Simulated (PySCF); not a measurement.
Computed with PBE-D3(BJ)/def2-TZVP // M06-2X/def2-TZVP run with PySCF. Gas-phase values, no solvent. One relaxed conformer stands for a flexible species; it need not be the lowest. Delta-SCF ions had no search for a lower state. 

Reference species (SMILES): `BC(=O)OC` (neutral, multiplicity 1).

The HOMO–LUMO gap comes out as 3.59 eV and the vertical ionisation energy (Delta-SCF) is 10.17 eV.

Changed species: `BN(C)C` (X = dimethylamino; the reference has X = methoxycarbonyl).

### Question
Predict the effect on the HOMO–LUMO gap and vertical ionisation energy (Delta-SCF).

### Answer
the HOMO–LUMO gap rises by 1.89 eV, to 5.48 eV; the vertical ionisation energy (Delta-SCF) drops by 0.69 eV, to 9.48 eV.
